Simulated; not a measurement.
Values are calculated unless marked as measured or tabulated.
The radium ion Ra22+, configuration [Kr] 4d10 4f14 5s2 5p4 (the NIST ground configuration). Level of theory: Dirac Kohn-Sham, LB94 model potential, spin-unpolarised, spherical densities, finite nucleus; open shells fill j = l - 1/2 first; Fermi nuclear charge, rms radius 5.7211 fm (a radial shooting solver on a logarithmic mesh with Libxc functionals).

Unscreened Slater integrals over Kohn-Sham orbitals (cm^-1). Large and small components are both included.

\begin{tabular}{lr}
integral & value \\ \hline
F0(5p3/2,5p3/2) & 257700 \\
F2(5p3/2,5p3/2) & 139210 \\
F0(5p3/2,5p1/2) & 267180 \\
G2(5p3/2,5p1/2) & 138130 \\
F0(5p3/2,5s1/2) & 270490 \\
G1(5p3/2,5s1/2) & 176710 \\
F0(5p3/2,4f7/2) & 315060 \\
F2(5p3/2,4f7/2) & 102640 \\
G2(5p3/2,4f7/2) & 32147 \\
G4(5p3/2,4f7/2) & 29842 \\
F0(5p1/2,5p1/2) & 278520 \\
F0(5p1/2,5s1/2) & 282450 \\
G1(5p1/2,5s1/2) & 195520 \\
F0(5p1/2,4f7/2) & 335720 \\
G4(5p1/2,4f7/2) & 37002 \\
F0(5s1/2,5s1/2) & 286620 \\
F0(5s1/2,4f7/2) & 343120 \\
G3(5s1/2,4f7/2) & 41980 \\
F0(4f7/2,4f7/2) & 524070 \\
F2(4f7/2,4f7/2) & 269780 \\
F4(4f7/2,4f7/2) & 174040 \\
F6(4f7/2,4f7/2) & 126680 \\
\end{tabular}

Cost: the calculation behind this needed 0.22 s (wall time) on one thread (processor not recorded).
